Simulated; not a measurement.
Input (PBE0/def2-TZVP):

Input:
```yaml
crystal:
  periodic: [false, false, false]
  atoms:
    - {symbol: N, position_ang: [-1.07507719, 0.23822819, 0.43303185]}
    - {symbol: C, position_ang: [0.23242619, 0.27986572, -0.02358309]}
    - {symbol: O, position_ang: [0.90154781, -0.66954360, -0.33390847]}
    - {symbol: H, position_ang: [-1.71882519, 0.69123646, -0.22418744]}
    - {symbol: H, position_ang: [0.63742601, 1.31832075, 0.00573087]}
basis:
  gaussian:
    orbitals: def2-TZVP
hamiltonian:
  xc: {name: PBE0}
magnetization: {spin_polarized: true, initial_magnetization: 1}
relax: {f_tol: 0.003, max_steps: 100}
```

Output:

```
Functional definition: PBE0
integrals: 0.02 GiB planned
574 factors; their error is unknown
mean field: 0.31 GiB planned
mean field evaluation 1: about -4596.9748 eV, gradient 3.3e1 eV
mean field evaluation 2: about -4590.6447 eV, gradient 5.4e1 eV
mean field evaluation 4: about -4600.9934 eV, gradient 2.8e0 eV
mean field evaluation 8: about -4601.0331 eV, gradient 1.4e-1 eV
mean field evaluation 16: about -4601.0400 eV, gradient 7.3e-4 eV
mean field -4601.04000029 eV, -169.0851013139 hartree, gradient 4.4e-5 eV, S^2 0.754533; 0 other end points of the search recorded, 0 dependent functions left out
the calculation of the forces begins
reference -4601.04002039 eV, -169.0851020524 hartree; 12, 11 occupied and 93, 94 virtual orbitals, 574 factors
relax step   1: F+E_penalty+E_count = -4601.04000029 eV  Δ(F+E_penalty+E_count) = +0.000e0 eV  max|allowed force component| = 2.667e-1 eV/Å  Δτ_max = 0.0000 Å  (36 SCF iters, accepted)
these checks for a lower state are left out or cut short: starts, cluster_reference, orbital_swaps, neighbouring_geometries, increment
integrals: 0.02 GiB planned
574 factors; their error is unknown
mean field: 0.31 GiB planned
mean field -4601.04100221 eV, -169.0851381336 hartree, gradient 2.3e-5 eV, S^2 0.754493; 0 other end points of the search recorded, 0 dependent functions left out
the calculation of the forces begins
reference -4601.04102229 eV, -169.0851388716 hartree; 12, 11 occupied and 93, 94 virtual orbitals, 574 factors
relax step   2: F+E_penalty+E_count = -4601.04100221 eV  Δ(F+E_penalty+E_count) = -1.002e-3 eV  max|allowed force component| = 9.511e-2 eV/Å  Δτ_max = 0.0071 Å  (42 SCF iters, accepted)
these checks for a lower state are left out or cut short: starts, cluster_reference, orbital_swaps, neighbouring_geometries, increment
integrals: 0.02 GiB planned
574 factors; their error is unknown
mean field: 0.31 GiB planned
mean field evaluation 32: about -4601.0412 eV, gradient 1.6e-4 eV
mean field -4601.04123755 eV, -169.0851467824 hartree, gradient 2.7e-5 eV, S^2 0.754484; 0 other end points of the search recorded, 0 dependent functions left out
the calculation of the forces begins
reference -4601.04125763 eV, -169.0851475201 hartree; 12, 11 occupied and 93, 94 virtual orbitals, 574 factors
relax step   3: F+E_penalty+E_count = -4601.04123755 eV  Δ(F+E_penalty+E_count) = -2.353e-4 eV  max|allowed force component| = 9.553e-2 eV/Å  Δτ_max = 0.0071 Å  (40 SCF iters, accepted)
these checks for a lower state are left out or cut short: starts, cluster_reference, orbital_swaps, neighbouring_geometries, increment
integrals: 0.02 GiB planned
574 factors; their error is unknown
mean field: 0.31 GiB planned
mean field -4601.04141417 eV, -169.0851532730 hartree, gradient 1.9e-5 eV, S^2 0.754486; 0 other end points of the search recorded, 0 dependent functions left out
the calculation of the forces begins
reference -4601.04143425 eV, -169.0851540108 hartree; 12, 11 occupied and 93, 94 virtual orbitals, 574 factors
relax step   4: F+E_penalty+E_count = -4601.04141417 eV  Δ(F+E_penalty+E_count) = -1.766e-4 eV  max|allowed force component| = 3.095e-2 eV/Å  Δτ_max = 0.0026 Å  (42 SCF iters, accepted)
these checks for a lower state are left out or cut short: starts, cluster_reference, orbital_swaps, neighbouring_geometries, increment
integrals: 0.02 GiB planned
574 factors; their error is unknown
mean field: 0.31 GiB planned
mean field -4601.04150816 eV, -169.0851567270 hartree, gradient 2.0e-5 eV, S^2 0.754479; 0 other end points of the search recorded, 0 dependent functions left out
the calculation of the forces begins
reference -4601.04152823 eV, -169.0851574646 hartree; 12, 11 occupied and 93, 94 virtual orbitals, 574 factors
relax step   5: F+E_penalty+E_count = -4601.04150816 eV  Δ(F+E_penalty+E_count) = -9.399e-5 eV  max|allowed force component| = 2.467e-2 eV/Å  Δτ_max = 0.0034 Å  (43 SCF iters, accepted)
these checks for a lower state are left out or cut short: starts, cluster_reference, orbital_swaps, neighbouring_geometries, increment
integrals: 0.02 GiB planned
574 factors; their error is unknown
mean field: 0.31 GiB planned
mean field -4601.04170149 eV, -169.0851638316 hartree, gradient 2.1e-5 eV, S^2 0.754467; 0 other end points of the search recorded, 0 dependent functions left out
the calculation of the forces begins
reference -4601.04172155 eV, -169.0851645688 hartree; 12, 11 occupied and 93, 94 virtual orbitals, 574 factors
relax step   6: F+E_penalty+E_count = -4601.04170149 eV  Δ(F+E_penalty+E_count) = -1.933e-4 eV  max|allowed force component| = 2.706e-2 eV/Å  Δτ_max = 0.0142 Å  (40 SCF iters, accepted)
these checks for a lower state are left out or cut short: starts, cluster_reference, orbital_swaps, neighbouring_geometries, increment
integrals: 0.02 GiB planned
574 factors; their error is unknown
mean field: 0.31 GiB planned
mean field -4601.04175752 eV, -169.0851658908 hartree, gradient 1.3e-5 eV, S^2 0.754463; 0 other end points of the search recorded, 0 dependent functions left out
the calculation of the forces begins
reference -4601.04177757 eV, -169.0851666276 hartree; 12, 11 occupied and 93, 94 virtual orbitals, 574 factors
relax step   7: F+E_penalty+E_count = -4601.04175752 eV  Δ(F+E_penalty+E_count) = -5.603e-5 eV  max|allowed force component| = 1.482e-2 eV/Å  Δτ_max = 0.0062 Å  (42 SCF iters, accepted)
these checks for a lower state are left out or cut short: starts, cluster_reference, orbital_swaps, neighbouring_geometries, increment
integrals: 0.02 GiB planned
574 factors; their error is unknown
mean field: 0.31 GiB planned
mean field evaluation 64: about -4601.0355 eV, gradient 3.9e-1 eV
mean field -4601.04176771 eV, -169.0851662651 hartree, gradient 1.6e-5 eV, S^2 0.754461; 0 other end points of the search recorded, 0 dependent functions left out
the calculation of the forces begins
reference -4601.04178775 eV, -169.0851670018 hartree; 12, 11 occupied and 93, 94 virtual orbitals, 574 factors
relax step   8: F+E_penalty+E_count = -4601.04176771 eV  Δ(F+E_penalty+E_count) = -1.019e-5 eV  max|allowed force component| = 2.904e-2 eV/Å  Δτ_max = 0.0062 Å  (43 SCF iters, accepted)
these checks for a lower state are left out or cut short: starts, cluster_reference, orbital_swaps, neighbouring_geometries, increment
integrals: 0.02 GiB planned
574 factors; their error is unknown
mean field: 0.31 GiB planned
mean field -4601.04180365 eV, -169.0851675859 hartree, gradient 1.6e-5 eV, S^2 0.754455; 0 other end points of the search recorded, 0 dependent functions left out
the calculation of the forces begins
reference -4601.04182368 eV, -169.0851683223 hartree; 12, 11 occupied and 93, 94 virtual orbitals, 574 factors
relax step   9: F+E_penalty+E_count = -4601.04180365 eV  Δ(F+E_penalty+E_count) = -3.594e-5 eV  max|allowed force component| = 1.856e-2 eV/Å  Δτ_max = 0.0033 Å  (41 SCF iters, accepted)
these checks for a lower state are left out or cut short: starts, cluster_reference, orbital_swaps, neighbouring_geometries, increment
integrals: 0.02 GiB planned
574 factors; their error is unknown
mean field: 0.31 GiB planned
mean field -4601.04169613 eV, -169.0851636347 hartree, gradient 1.6e-5 eV, S^2 0.754453; 0 other end points of the search recorded, 0 dependent functions left out
the calculation of the forces begins
reference -4601.04171616 eV, -169.0851643709 hartree; 12, 11 occupied and 93, 94 virtual orbitals, 574 factors
relax step  10: F+E_penalty+E_count = -4601.04169613 eV  Δ(F+E_penalty+E_count) = +1.075e-4 eV  max|allowed force component| = 5.477e-2 eV/Å  Δτ_max = 0.0038 Å  (43 SCF iters, rejected (line search))
these checks for a lower state are left out or cut short: starts, cluster_reference, orbital_swaps, neighbouring_geometries, increment
integrals: 0.02 GiB planned
574 factors; their error is unknown
mean field: 0.31 GiB planned
mean field -4601.04180992 eV, -169.0851678164 hartree, gradient 1.6e-5 eV, S^2 0.754453; 0 other end points of the search recorded, 0 dependent functions left out
the calculation of the forces begins
reference -4601.04182995 eV, -169.0851685526 hartree; 12, 11 occupied and 93, 94 virtual orbitals, 574 factors
relax step  11: F+E_penalty+E_count = -4601.04180992 eV  Δ(F+E_penalty+E_count) = -6.272e-6 eV  max|allowed force component| = 4.654e-3 eV/Å  Δτ_max = 0.0019 Å  (43 SCF iters, accepted)
these checks for a lower state are left out or cut short: starts, cluster_reference, orbital_swaps, neighbouring_geometries, increment
integrals: 0.02 GiB planned
574 factors; their error is unknown
mean field: 0.31 GiB planned
mean field evaluation 96: about -4601.0418 eV, gradient 3.9e-3 eV
mean field -4601.04181182 eV, -169.0851678864 hartree, gradient 1.6e-5 eV, S^2 0.754452; 0 other end points of the search recorded, 0 dependent functions left out
the calculation of the forces begins
reference -4601.04183186 eV, -169.0851686225 hartree; 12, 11 occupied and 93, 94 virtual orbitals, 574 factors
relax step  12: F+E_penalty+E_count = -4601.04181182 eV  Δ(F+E_penalty+E_count) = -1.905e-6 eV  max|allowed force component| = 2.165e-3 eV/Å  Δτ_max = 0.0014 Å  (42 SCF iters, accepted)
integrals: 0.02 GiB planned
574 factors; their error is unknown
mean field: 0.31 GiB planned
mean field -4601.04181182 eV, -169.0851678864 hartree, gradient 1.6e-5 eV, S^2 0.754452; 1 other end points of the search recorded, 0 dependent functions left out
the calculation of the forces begins
reference -4601.04183186 eV, -169.0851686225 hartree; 12, 11 occupied and 93, 94 virtual orbitals, 574 factors
Total energy: -4601.04183186 eV, -169.0851686225 hartree
Atom 0 at    -1.068008     0.267659     0.447682 Å, force     0.000870    -0.000055     0.000228 eV/Å
Atom 1 at     0.232281     0.288141    -0.020110 Å, force    -0.002165     0.001909     0.000827 eV/Å
Atom 2 at     0.877027    -0.667262    -0.348571 Å, force     0.001199    -0.000945    -0.000542 eV/Å
Atom 3 at    -1.721072     0.650502    -0.242206 Å, force     0.000020     0.000065    -0.000369 eV/Å
Atom 4 at     0.657270     1.319067     0.020288 Å, force     0.000075    -0.000974    -0.000144 eV/Å
Dipole moment:    -0.334882     0.533727    -0.139099 e Å
```

It need not be the lowest isomer of its formula.
